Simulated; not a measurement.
Species: the nobelium ion No3+. Configuration: [Rn] 5f12.5 7p0.5 (fractional occupations, a model configuration). All-electron calculation, scalar-relativistic Kohn-Sham, PBE, spin-polarised, spherical densities, finite nucleus; open shells are filled with parallel spins first (spin-orbit coupling, left out, can overturn this in heavy ions); Fermi nuclear charge, rms radius 5.9 fm (estimated from 0.836 A^(1/3) + 0.57 fm). Program: a radial shooting solver on a logarithmic mesh with Libxc functionals.

Radial electron density D(r) = 4 pi r^2 rho(r):

```
   r/bohr * D(r) (the largest magnitude, 207, reaches the edge; | marks zero)
 0.001493 |               *
 0.002056 |                     *
 0.002831 |                           *
 0.003898 |                                  *
 0.005369 |                                      *
 0.007393 |                                        *
   0.0101 |                                     *
  0.01391 |                                  *
  0.01915 |                                     *
  0.02638 |                                               *
  0.03633 |                                                      *
  0.05003 |                                               *
  0.06889 |                                           *
  0.09412 |                                                    *
   0.1296 |                                              *
   0.1785 |                                  *
   0.2458 |                                        *
   0.3385 |                          *
   0.4662 |              *
   0.6369 |             *
    0.877 |        *
    1.208 |    *
    1.663 | *
    2.291 *
    3.154 *
    4.309 *
    5.935 *
    8.173 *
```

D(r) has 5 maxima, at r = 0.00682, 0.0363, 0.104, 0.248, 0.556 bohr, and minima at 0.0146, 0.0641, 0.178, 0.501 bohr, inside which lie 1.81, 10.69, 30.25, 63.44 electrons.

Cost: the run behind this took 0.47 s (wall time) on one thread (processor not recorded).
